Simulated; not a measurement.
Reactions of `[SiH3][SiH2][InH2]`.

Gas-phase electronic energies from the program, PBE0-D4/def2-TZVP geometries. CCSD(T)/CBS is the MP2 limit (def2-TZVPP, def2-QZVPP) plus CCSD(T) − MP2 in def2-TZVPP, frozen cores. This one scheme is used for every species. Functionals use def2-TZVPP. B3LYP here is the variant with VWN-RPA as its local correlation; programs differ in this. Elements past krypton have def2 core potentials. For Br, In outer-core shells are correlated without core-valence functions, which leaves a few kJ/mol of doubt a bond. Scalar relativity is left out up to krypton. Each species was taken in one conformer, which may not be the lowest.

```tsv
reaction	PBE-D4 (kJ/mol)	PBE0-D4 (kJ/mol)	B3LYP-D4 (kJ/mol)	HF/CBS(def2) (kJ/mol)
`[SiH3][SiH2][InH2]` + `N=C[O][AlH2]` → `[AlH2][O]/C=N\[SiH3]` + `[SiH3][InH2]`	-17	-21	-35	-52
`[SiH3][SiH2][InH2]` + `CSS` → `CSS[SiH2][SiH3]` + `[InH3]`	-15	-16	-21	-18
`[SiH3][SiH2][InH2]` + `O[SiH2]O` → `O[SiH2]O[SiH2][SiH3]` + `[InH3]`	-35	-42	-60	-83
`[SiH3][SiH2][InH2]` + `OCO` → `OC(O)[SiH2][SiH3]` + `[InH3]`	73	76	68	72
`[SiH3][SiH2][InH2]` + `C=C[Si](N)(O)F` → `C=C[Si](N)(F)O[SiH3]` + `[SiH3][InH2]`	-65	-74	-94	-125
`[SiH3][SiH2][InH2]` + `ClCBr` → `[SiH3]C(Cl)Br` + `[SiH3][InH2]`	31	30	20	17
`[SiH3][SiH2][InH2]` + CH₃SH → `CS[SiH2][SiH3]` + `[InH3]`	-11	-13	-17	-21
`[SiH3][SiH2][InH2]` + H₂O → `[OH][InH2]` + disilane	4	11	-5	-14
`[SiH3][SiH2][InH2]` + `C[S][AlH][OH]` → `C[S][AlH][O][InH2]` + disilane	-4	-2	-19	-33
`[SiH3][SiH2][InH2]` + `O=CO` → `O=CO[SiH2][SiH3]` + `[InH3]`	-16	-20	-37	-55
```

Task: Give the CCSD(T)/CBS values in the same order. (Best estimate.)

Result: Computed: -31, -17, -51, 74, -90, 18, -13, -3, -22, -33 kJ/mol.

Largest T1 diagnostic: 0.017, for `[OH][InH2]`.

Wall times of runs on species here (3 to 15 atoms): PBE-D4/def2-TZVPP single point (24 runs), 0.25 to 4.9 s each on 2 to 4 threads, plus one NVIDIA H100 GPU for one of the runs; PBE0-D4/def2-TZVP vibrational analysis (16 runs), 0.8 s to 3.8 min each on 2 to 4 threads. They ran on various AMD EPYC, Arm Neoverse and Intel Xeon processors (where recorded). Some hosts and some GPUs were shared, and the program was a development build.
